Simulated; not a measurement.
Reactions of AlGaH₄O, SMILES `[AlH2][O][GaH2]`.

Program: an electronic-structure code. Geometries: PBE0-D4/def2-TZVP. ΔE: electronic, gas phase. CCSD(T)/CBS adds triple-zeta CCSD(T) − MP2 to the extrapolated MP2 energy (def2 sets, frozen cores). This one scheme is used for every species. Functionals use def2-TZVPP. For Ga outer-core shells are correlated without core-valence functions, which leaves a few kJ/mol of doubt a bond. Scalar relativity is left out up to krypton. Each species was taken in one conformer, which may not be the lowest. Close contacts that the SMILES don't draw, and that count in the energies: Al···F 2.01 Å in `CB(F)[NH][AlH2]`; Ga···O 2.21 Å in `OB[NH][GaH2]`; S···Al 2.57 Å in `C=[C]([AlH2])[SiH2]S`; Ga···S 2.62 Å in `S[CH2][GaH2]`.

| reaction | ωB97X-V (kJ/mol) | MP2/CBS(def2) (kJ/mol) | PBE-D4 (kJ/mol) | B2PLYP (kJ/mol) | CCSD(T)/CBS(def2) (kJ/mol) |
| --- | --- | --- | --- | --- | --- |
| `[AlH2][O][GaH2]` + `CB(N)F` → `CB(F)[NH][AlH2]` + `[OH][GaH2]` | 62 | 58 | 57 | 69 | 58 |
| `[AlH2][O][GaH2]` + `NCS` → `NC[S][AlH2]` + `[OH][GaH2]` | 39 | 35 | 22 | 43 | 36 |
| `[AlH2][O][GaH2]` + `BO` → `B[O][GaH2]` + `[OH][AlH2]` | 21 | 22 | 19 | 21 | 22 |
| `[AlH2][O][GaH2]` + `O[SiH](S)Cl` → `S[SiH](Cl)[O][GaH2]` + `[OH][AlH2]` | -10 | -13 | -11 | -8 | -12 |
| `[AlH2][O][GaH2]` + `NBO` → `OB[NH][GaH2]` + `[OH][AlH2]` | 46 | 41 | 46 | 52 | 40 |
| `[AlH2][O][GaH2]` + `BBO` → `BB[O][AlH2]` + `[OH][GaH2]` | 16 | 15 | 12 | 16 | 15 |
| `[AlH2][O][GaH2]` + `C[SiH](N)Cl` → `C[SiH](Cl)[NH][AlH2]` + `[OH][GaH2]` | 49 | 47 | 41 | 52 | 46 |
| `[AlH2][O][GaH2]` + `C=C[SiH2]S` → `C=[C]([AlH2])[SiH2]S` + `[OH][GaH2]` | 122 | 122 | 98 | 133 | 122 |
| `[AlH2][O][GaH2]` + CH₃SH → `C[S][GaH2]` + `[OH][AlH2]` | -13 | -21 | -28 | -12 | -20 |
| `[AlH2][O][GaH2]` + `CC(C)CS` → `S[CH2][GaH2]` + `CC(C)[O][AlH2]` | 125 | 131 | 108 | 129 | 124 |

Largest T1 diagnostic: 0.016, for `B[O][GaH2]`.

Wall-clock times of runs on species here (5 to 15 atoms): PBE-D4/def2-TZVPP single point (24 runs), 0.4 to 24 s each on 2 to 4 threads, plus one NVIDIA H100 GPU for one of the runs; PBE0-D4/def2-TZVP vibrational analysis (21 runs), 7.5 s to 4.1 min each on 2 to 4 threads, plus one NVIDIA H100 GPU for one of the runs. They ran on various AMD EPYC, Arm Neoverse and Intel Xeon processors (where recorded). Some hosts and some GPUs were shared, so the times are rough. The program was a development build.
